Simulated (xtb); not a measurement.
xtb input (GFN1-xTB):

```bash
xtb mol.xyz --gfn 1 --opt tight --chrg 0 --uhf 1
```
mol.xyz:
```
2

C     -0.00000000    -0.00000000    -0.76527862
F      0.00000000     0.00000000     0.51018575
```

Output:

```
-----------------------------------------------------------
     |                   =====================                   |
     |                           x T B                           |
     |                   =====================                   |
     |                         S. Grimme                         |
     |          Mulliken Center for Theoretical Chemistry        |
     |                    University of Bonn                     |
      -----------------------------------------------------------

   xtb is free software: you can redistribute it and/or modify it under
   the terms of the GNU Lesser General Public License as published by
   the Free Software Foundation, either version 3 of the License, or
   (at your option) any later version.

   xtb is distributed in the hope that it will be useful,
   but WITHOUT ANY WARRANTY; without even the implied warranty of
   MERCHANTABILITY or FITNESS FOR A PARTICULAR PURPOSE.  See the
   GNU Lesser General Public License for more details.

   Cite this work as:
   * C. Bannwarth, E. Caldeweyher, S. Ehlert, A. Hansen, P. Pracht,
     J. Seibert, S. Spicher, S. Grimme, WIREs Comput. Mol. Sci., 2020, 11,
     e01493. DOI: 10.1002/wcms.1493

   for GFN2-xTB:
   * C. Bannwarth, S. Ehlert and S. Grimme., J. Chem. Theory Comput., 2019,
     15, 1652-1671. DOI: 10.1021/acs.jctc.8b01176
   for GFN1-xTB:
   * S. Grimme, C. Bannwarth, P. Shushkov, J. Chem. Theory Comput., 2017,
     13, 1989-2009. DOI: 10.1021/acs.jctc.7b00118
   for GFN0-xTB:
   * P. Pracht, E. Caldeweyher, S. Ehlert, S. Grimme, ChemRxiv, 2019, preprint.
     DOI: 10.26434/chemrxiv.8326202.v1
   for GFN-FF:
   * S. Spicher and S. Grimme, Angew. Chem. Int. Ed., 2020, 59, 15665-15673.
     DOI: 10.1002/anie.202004239

   for ALPB and GBSA implicit solvation:
   * S. Ehlert, M. Stahn, S. Spicher, S. Grimme, J. Chem. Theory Comput.,
     2021, 17, 4250-4261. DOI: 10.1021/acs.jctc.1c00471

   for ddCOSMO and CPCM-X implicit solvation:
   * M. Stahn, S. Ehlert, S. Grimme, J. Phys. Chem. A,
     2023, XX, XXXX-XXXX. DOI: 10.1021/acs.jpca.3c04382

   for DFT-D4:
   * E. Caldeweyher, C. Bannwarth and S. Grimme, J. Chem. Phys., 2017,
     147, 034112. DOI: 10.1063/1.4993215
   * E. Caldeweyher, S. Ehlert, A. Hansen, H. Neugebauer, S. Spicher,
     C. Bannwarth and S. Grimme, J. Chem. Phys., 2019, 150, 154122.
     DOI: 10.1063/1.5090222
   * E. Caldeweyher, J.-M. Mewes, S. Ehlert and S. Grimme, Phys. Chem. Chem. Phys.
     2020, 22, 8499-8512. DOI: 10.1039/D0CP00502A

   for sTDA-xTB:
   * S. Grimme and C. Bannwarth, J. Chem. Phys., 2016, 145, 054103.
     DOI: 10.1063/1.4959605

   in the mass-spec context:
   * V. Asgeirsson, C. Bauer and S. Grimme, Chem. Sci., 2017, 8, 4879.
[...]
          ...................................................

 iter      E             dE          RMSdq      gap      omega  full diag
   1     -7.0509037 -0.705090E+01  0.801E-13    0.00       0.0  T
   2     -7.0509037 -0.976996E-14  0.802E-14    0.00  100000.0  T
   3     -7.0509037  0.976996E-14  0.142E-13    0.00  100000.0  T

   *** convergence criteria satisfied after 3 iterations ***

         #    Occupation            Energy/Eh            Energy/eV
      -------------------------------------------------------------
         1        2.0000           -0.9096757             -24.7535
         2        2.0000           -0.6537692             -17.7900
         3        2.0000           -0.6161102             -16.7652
         4        2.0000           -0.6161102             -16.7652
         5        2.0000           -0.4725691             -12.8593
         6        0.5000           -0.3382727              -9.2049 (HOMO)
         7        0.5000           -0.3382727              -9.2049 (LUMO)
         8                          0.1548144               4.2127
      -------------------------------------------------------------
                  HL-Gap            0.0000000 Eh            0.0000 eV
             Fermi-level           -0.3718468 Eh          -10.1185 eV

 SCC (total)                   0 d,  0 h,  0 min,  0.000 sec
 SCC setup                      ...        0 min,  0.000 sec (  6.425%)
 Dispersion                     ...        0 min,  0.000 sec (  1.360%)
 classical contributions        ...        0 min,  0.000 sec (  0.519%)
 integral evaluation            ...        0 min,  0.000 sec ( 30.880%)
 iterations                     ...        0 min,  0.000 sec ( 15.629%)
 molecular gradient             ...        0 min,  0.000 sec ( 24.725%)
 printout                       ...        0 min,  0.000 sec ( 18.885%)

         :::::::::::::::::::::::::::::::::::::::::::::::::::::
         ::                     SUMMARY                     ::
         :::::::::::::::::::::::::::::::::::::::::::::::::::::
         :: total energy              -7.033928310233 Eh    ::
         :: gradient norm              0.000108933044 Eh/a0 ::
         :: HOMO-LUMO gap              0.000000000000 eV    ::
         ::.................................................::
Note: The following floating-point exceptions are signalling: IEEE_DIVIDE_BY_ZERO IEEE_DENORMAL
normal termination of xtb
         :: SCC energy                -7.050903653713 Eh    ::
         :: -> electrostatic           0.003045169030 Eh    ::
         :: repulsion energy           0.017088059933 Eh    ::
         :: dispersion energy         -0.000112716454 Eh    ::
         :: halogen bond corr.         0.000000000000 Eh    ::
         :: add. restraining           0.000000000000 Eh    ::
         :: total charge              -0.000000000000 e     ::
         :::::::::::::::::::::::::::::::::::::::::::::::::::::

           -------------------------------------------------
          |                Property Printout                |
           -------------------------------------------------

    * Orbital Energies and Occupations

         #    Occupation            Energy/Eh            Energy/eV
      -------------------------------------------------------------
         1        2.0000           -0.9096757             -24.7535
         2        2.0000           -0.6537692             -17.7900
         3        2.0000           -0.6161102             -16.7652
         4        2.0000           -0.6161102             -16.7652
         5        2.0000           -0.4725691             -12.8593
         6        0.5000           -0.3382727              -9.2049 (HOMO)
         7        0.5000           -0.3382727              -9.2049 (LUMO)
         8                          0.1548144               4.2127
      -------------------------------------------------------------
                  HL-Gap            0.0000000 Eh            0.0000 eV
             Fermi-level           -0.3718468 Eh          -10.1185 eV

  Mulliken/CM5 charges         n(s)   n(p)   n(d)
     1C     0.11363  0.13624   1.684  2.203  0.000
     2F    -0.11363 -0.13624   1.818  5.295  0.000

Wiberg/Mayer (AO) data.
largest (>0.10) Wiberg bond orders for each atom

 ---------------------------------------------------------------------------
     #   Z sym  total        # sym  WBO       # sym  WBO       # sym  WBO
 ---------------------------------------------------------------------------
     1   6 C    1.293 --     2 F    1.293
     2   9 F    1.293 --     1 C    1.293
 ---------------------------------------------------------------------------

Topologies differ in total number of bonds
Writing topology from bond orders to xtbtopo.mol

 dipole moment from electron density (au)
     X       Y       Z
  -0.0000   0.0000   0.2866  total (Debye):    0.728

           -------------------------------------------------
          |                Geometry Summary                 |
           -------------------------------------------------

      molecular mass/u    :       31.0091391
   center of mass at/Å    :        0.0000000       0.0000000       0.0149312
  moments of inertia/u·Å² :        0.0000000E+00   0.1176699E+02   0.1176699E+02
rotational constants/cm⁻¹ :             Infinity   0.1432621E+01   0.1432621E+01

optimized geometry written to: xtbopt.xyz

           -------------------------------------------------
          | TOTAL ENERGY               -7.033928310233 Eh   |
          | GRADIENT NORM               0.000108933044 Eh/α |
          | HOMO-LUMO GAP               0.000000000000 eV   |
           -------------------------------------------------

------------------------------------------------------------------------
------------------------------------------------------------------------
 total:
 SCF:
 ANC optimizer:
```
